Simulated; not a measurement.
A set of 12 reactions (ligand exchange), with CCSD(T)/CBS values in kJ/mol:

| reaction | ΔE |
| --- | --- |
| `[SiH3]/C=C(\[SiH3])Cl` + `CNCF` → `CN([SiH3])CF` + `[SiH3]/C=C/Cl` | -46.1 |
| `BB(C)CC` + `CN[SiH2]Cl` → `BN(C)[SiH2]Cl` + `CBCC` | -152.9 |
| `C[Se]B[SiH3]` + `N=C=CN` → `N=C=CNB[SiH3]` + `C[SeH]` | -45.8 |
| `N[SiH2]C(F)[SiH3]` + `[OH][In]([Cl])[O][SiH3]` → `[SiH3][O][In]([Cl])[O][SiH3]` + `N[SiH2]CF` | -111.0 |
| `C=[C]([AlH2])[SnH3]` + `C[SiH2]N` → `C[SiH2][NH][SnH3]` + `C=[CH][AlH2]` | -18.0 |
| `N[SiH2]C=[Se]` + `OCO` → `N[SiH2]OCO` + `C=[Se]` | -92.2 |
| `C[SiH2][Ga]([F])[Cl]` + `[SiH3]S` → `C[SiH2]S[SiH3]` + `[F][GaH][Cl]` | -36.8 |
| `[SiH3][SiH]1C=CS1` + `C=NCS` → `C=NCS[SiH3]` + `C1=CS[SiH2]1` | -52.1 |
| `NB(F)[SiH3]` + `[OH][Ge][OH]` → `[OH][Ge][O][SiH3]` + `NBF` | -129.6 |
| `C=C[SiH2][S][AlH2]` + `NC#C[SiH3]` → `[AlH2][NH]C#C[SiH3]` + `C=C[SiH2]S` | 17.5 |
| `NB(S)Cl` + `O[SiH3]` → `NB(S)O[SiH3]` + HCl | -31.7 |
| `NB(F)[O][GeH3]` + `[GeH3][SeH]` → `[GeH3][Se][GeH3]` + `NB(O)F` | -28.7 |

Computed with an electronic-structure code on PBE0-D4/def2-TZVP structures; ΔE is electronic, products minus reactants. CCSD(T)/CBS is the MP2 limit (def2-TZVPP, def2-QZVPP) plus CCSD(T) − MP2 in def2-TZVPP, frozen cores. This one scheme is used for every species. Double bonds are as drawn, so ΔE can hold a change between cis and trans. DFT in def2-TZVPP. B3LYP here is the variant with VWN-RPA as its local correlation; programs differ in this. Elements past krypton have def2 core potentials. For Ga, Ge, In, Se, Sn outer-core shells are correlated without core-valence functions, which leaves a few kJ/mol of doubt a bond. Scalar relativity is left out up to krypton. One conformer a species, not always the lowest.

(1) Give the mean, mean absolute and largest difference (level minus CCSD(T)/CBS, kJ/mol) for: r2SCAN-D4, B3LYP-D4, ωB97X-V, ωB97M-V, PBE, PBE0, B3LYP, HF/def2-TZVPP, CCSD/def2-TZVPP, CCSD(T)/def2-TZVPP, HF/def2-QZVPP, MP2/def2-QZVPP, SCS-MP2/def2-QZVPP, MP2/CBS(def2). (An estimate is asked.)

The largest T1 diagnostic in the set is 0.016, for `N=C=CNB[SiH3]` (customary mark 0.02).

CCSD(T)/CBS is a level of theory with its own doubt, and the functionals carry their triple-zeta basis error, so these figures describe this set and don't rank the functionals.

Results:

(1) The calculation gave: 
```json
{"level": "r2SCAN-D4", "mean": "2.6", "mean absolute": "3.1", "largest": "6.8"}
{"level": "B3LYP-D4", "mean": "0.2", "mean absolute": "3.0", "largest": "-9.4"}
{"level": "ωB97X-V", "mean": "0.8", "mean absolute": "2.9", "largest": "7.8"}
{"level": "ωB97M-V", "mean": "-0.5", "mean absolute": "2.6", "largest": "-7.6"}
{"level": "PBE", "mean": "9.4", "mean absolute": "10.4", "largest": "25.2"}
{"level": "PBE0", "mean": "5.6", "mean absolute": "6.8", "largest": "15.7"}
{"level": "B3LYP", "mean": "0.4", "mean absolute": "5.4", "largest": "-11.8"}
{"level": "HF/def2-TZVPP", "mean": "-9.5", "mean absolute": "13.2", "largest": "-32.1"}
{"level": "CCSD/def2-TZVPP", "mean": "-2.0", "mean absolute": "3.8", "largest": "7.9"}
{"level": "CCSD(T)/def2-TZVPP", "mean": "-0.7", "mean absolute": "2.4", "largest": "6.5"}
{"level": "HF/def2-QZVPP", "mean": "-10.4", "mean absolute": "14.3", "largest": "-34.2"}
{"level": "MP2/def2-QZVPP", "mean": "-2.9", "mean absolute": "4.4", "largest": "-9.7"}
{"level": "SCS-MP2/def2-QZVPP", "mean": "-4.1", "mean absolute": "5.3", "largest": "-12.0"}
{"level": "MP2/CBS(def2)", "mean": "-2.3", "mean absolute": "4.7", "largest": "-9.4"}
```

Wall-clock times of runs on species here (2 to 15 atoms): PBE0-D4/def2-TZVPP single point (48 runs), 0.2 to 18 s each on 2 to 4 threads; r2SCAN-D4/def2-TZVPP single point (48 runs), 0.6 to 25 s each on 2 to 4 threads; B97M-V/def2-TZVPP single point (35 runs), 0.7 to 31 s each on 2 to 4 threads; MP2/def2-QZVPP single point (43 runs), 2.4 to 55 s each on 2 to 4 threads, plus one NVIDIA H100 GPU for 3 of the runs; CCSD(T)/def2-QZVPP single point (5 runs), 0.95 s to 2.8 min each on 2 to 4 threads, plus one NVIDIA H100 GPU for 2 of the runs; PBE0-D4/def2-TZVP vibrational analysis (34 runs), 1.5 s to 4.5 min each on 2 to 4 threads, plus one NVIDIA H100 GPU for 2 of the runs. They ran on various AMD EPYC, Arm Neoverse and Intel Xeon processors (where recorded). Some hosts and some GPUs were shared, and the program was a development build.
